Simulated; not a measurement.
Cost and result for the atomization energy of `[BH]1C=[CH][AlH]1` (8 atoms, 8 bonds).

Total charge 0; spin multiplicity 1. The structure was optimised at the PBE0-D4/def2-TZVP level. Program: an electronic-structure code. All runs use 2 threads of an INTEL XEON PLATINUM 8581C on a shared host. Times are those of one run each, without the atoms' runs, and a repeat can differ threefold. Electronic energies, without spin–orbit coupling; frozen cores. CCSD(T)/CBS adds CCSD(T) − MP2 in def2-TZVPP to the MP2 limit, and its time is that of the two runs behind it. T1 = 0.013. HSE06 is the plane-wave form, built on full-range PBE exchange.

CCSD(T)/CBS is a level of theory with its own doubt, some kJ/mol a heavy atom from the limit and from the frozen cores, so smaller differences don't rank the functionals.

| level | functions | wall time |
| --- | --- | --- |
| LDA (SPW92)/def2-TZVPP | 191 | 0.75 s |
| revPBE-D4/def2-TZVPP | 191 | 1.2 s |
| CCSD(T)/def2-SVP | 80 | 1.2 s |
| BLYP-D4/def2-TZVPP | 191 | 1.2 s |
| HSE06-D4/def2-TZVPP | 191 | 1.8 s |
| CAM-B3LYP-D4/def2-TZVPP | 191 | 1.9 s |
| B2PLYP/def2-TZVPP | 191 | 2.9 s |
| PBE-QIDH/def2-TZVPP | 191 | 3 s |
| ωB97X-V/def2-TZVPP | 191 | 3.9 s |
| ωB97M-V/def2-TZVPP (with forces) | 191 | 5.5 s |
| MP2/def2-QZVPP | 361 | 11 s |
| CCSD(T)/def2-TZVPP | 191 | 19 s |
| CCSD(T)/CBS(def2) | – | 30 s |

(1) What atomization energy does each give, and how far from CCSD(T)/CBS? (Estimate.)

## Answers

(1) The program gave:
```tsv
level	atomization (kJ/mol)	difference from CCSD(T)/CBS	per bond
LDA (SPW92)/def2-TZVPP	3340.1	419.1	52.4
revPBE-D4/def2-TZVPP	2934.7	13.7	1.7
CCSD(T)/def2-SVP	2802.7	-118.3	-14.8
BLYP-D4/def2-TZVPP	2921.8	0.8	0.1
HSE06-D4/def2-TZVPP	2966.4	45.4	5.7
CAM-B3LYP-D4/def2-TZVPP	2940.8	19.8	2.5
B2PLYP/def2-TZVPP	2907.7	-13.3	-1.7
PBE-QIDH/def2-TZVPP	2941.2	20.2	2.5
ωB97X-V/def2-TZVPP	2941.7	20.7	2.6
ωB97M-V/def2-TZVPP (with forces)	2947.7	26.7	3.3
MP2/def2-QZVPP	2952.7	31.7	4.0
CCSD(T)/def2-TZVPP	2851.9	-69.1	-8.6
CCSD(T)/CBS(def2)	2921.0	0.0	0.0
```

The D4 term adds +24.1 kJ/mol with B3LYP and +12.3 kJ/mol with PBE0; it sums over pairs of atoms, weighted by their polarisabilities, and B3LYP, whose exchange is more repulsive, gets the larger term. At CCSD(T), def2-SVP lies −118.3 kJ/mol from the extrapolated value and def2-TZVPP −69.1 kJ/mol: correlation converges slowly with the basis, and small sets miss more of it in the bonded molecule than in its fragments. From r2SCAN to r2SCAN0 (25 % exact exchange), in def2-TZVPP and without D4, the atomization energy moves by −41.3 kJ/mol: exact exchange takes away binding that semilocal exchange gives to molecules.

B3LYP here is the variant with VWN-RPA as its local correlation; programs differ in this.

Hardware for the timed runs behind this: 2 threads of Intel Xeon Platinum 8581C (where recorded). Some machines were shared, and the program was a development build.
